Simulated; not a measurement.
The structure below was handed to an optimiser as a first guess. CH7ClSi2 (intended: SMILES C[Si@H]([SiH3])Cl), torsions set: H5-C1-Si2-Cl4 = 120 deg, Cl4-Si2-Si3-H9 = 0 deg.

```xyz
11

C     -0.2719    -1.5422     0.6074
Si     0.7960    -0.0678     0.1971
Si    -0.4838     1.5645    -0.6286
Cl     2.2276    -0.6172    -1.2280
H     -0.1845    -1.7722     1.6892
H      0.0639    -2.4177     0.0147
H     -1.3289    -1.3124     0.3619
H      1.4695     0.4049     1.4155
H     -0.0358     1.8903    -1.9905
H     -1.8831     1.1147    -0.6653
H     -0.3689     2.7551     0.2265
```
Charge 0, spin multiplicity 1.

Method: PBE/def2-TZVP, restricted.

After 27 energy evaluations the energy has fallen by 6.66 kcal/mol and the intended bonds are there. The end point (C1): minimum. The set torsions now read 178, -58°.

Final geometry:
Bond lengths (Å): C1–Si2 1.877, C1–H5 1.101, C1–H6 1.099, C1–H7 1.099, Si2–Si3 2.352, Si2–Cl4 2.089, Si2–H8 1.498, Si3–H9 1.495, Si3–H10 1.497, Si3–H11 1.499; angles (°): Si2–C1–H5 110.0, Si2–C1–H6 110.4, Si2–C1–H7 111.1, H5–C1–H6 108.4, H5–C1–H7 108.4, H6–C1–H7 108.5, C1–Si2–Si3 113.3, C1–Si2–Cl4 109.0, C1–Si2–H8 110.0, Si3–Si2–Cl4 107.5, Si3–Si2–H8 110.3, Cl4–Si2–H8 106.4, Si2–Si3–H9 110.5, Si2–Si3–H10 110.1, Si2–Si3–H11 109.9, H9–Si3–H10 109.1, H9–Si3–H11 108.7, H10–Si3–H11 108.5.

On the way the run lingered on a plateau 2.56 kcal/mol above its end. Bonds are judged by distance (1.2 times the sum of covalent radii, 1.32 for bridging hydrogen, 1.5 where pieces are held stiffly; atoms across a flat four-ring of two O, N, S or halogen bridges, and doubly bridged s-block atoms, are not joined).
